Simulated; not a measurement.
Ge3+, configuration [Ar] 3d(3/2: 3, 5/2: 6) 4s2 (not the ground configuration). Calculated with a radial shooting solver on a logarithmic mesh with Libxc functionals: Dirac Kohn-Sham, BLYP, spin-unpolarised, spherical densities, finite nucleus; Fermi nuclear charge, rms radius 4.0742 fm.

Normalised radial functions P(r) = r R(r) (large component), r in bohr:

r          2p3/2    3s1/2
0.005097  0.0231   0.2015
0.005793  0.0295   0.2229
0.006584  0.0376   0.2456
0.007483  0.0478   0.2696
0.008573  0.0615   0.2962
0.009744  0.0779   0.3218
0.01107   0.0983   0.3474
0.01269   0.1256   0.3738
0.01442   0.1576   0.3969
0.01639   0.1970   0.4170
0.01863   0.2454   0.4327
0.02134   0.3081   0.4423
0.02426   0.3798   0.4428
0.02757   0.4652   0.4324
0.03158   0.5730   0.4068
0.0359    0.6916   0.3664
0.0408    0.8275   0.3080
0.04637   0.9807   0.2300
0.05312   1.1605   0.1249
0.06038   1.3426   0.0061
0.06862   1.5319  -0.1288
0.07862   1.7325  -0.2837
0.08936   1.9103  -0.4311
0.1016    2.0654  -0.5682
0.1154    2.1843  -0.6805
0.1322    2.2560  -0.7546
0.1503    2.2599  -0.7649
0.1708    2.1944  -0.7038
0.1957    2.0472  -0.5519
0.2224    1.8421  -0.3278
0.2528    1.5867  -0.0370
0.2873    1.3018   0.2976
0.3292    0.9940   0.6643
0.3741    0.7244   0.9798
0.4252    0.4934   1.2285
0.4872    0.3019   1.3870
0.5537    0.1742   1.4221
0.6293    0.0914   1.3510
0.7153    0.0432   1.1946
0.8195    0.0171   0.9703
0.9314    0.0062   0.7409
1.059     0.0020   0.5249
1.213     0.0005   0.3334
1.378     0.0001   0.1988
1.567     0.0000   0.1077
1.78      0.0000   0.0524
2.04      0.0000   0.0214
2.318     0.0000   0.0080
2.635     0.0000   0.0026
3.019     0.0000   0.0006
3.431     0.0000   0.0001
3.9       0.0000   0.0000
4.432     0.0000   0.0000
5.078     0.0000   0.0000
5.771     0.0000   0.0000

2p3/2: eigenvalue -1235.1 eV, 0 radial nodes, <r> = 0.185 bohr, 90 % of the charge inside 0.302 bohr. 3s1/2: eigenvalue -212.56 eV, 2 radial nodes at r = 0.0608, 0.257 bohr, <r> = 0.619 bohr, 90 % of the charge inside 0.925 bohr.

The run behind this needed 0.09 s (wall time) on one thread (processor not recorded).
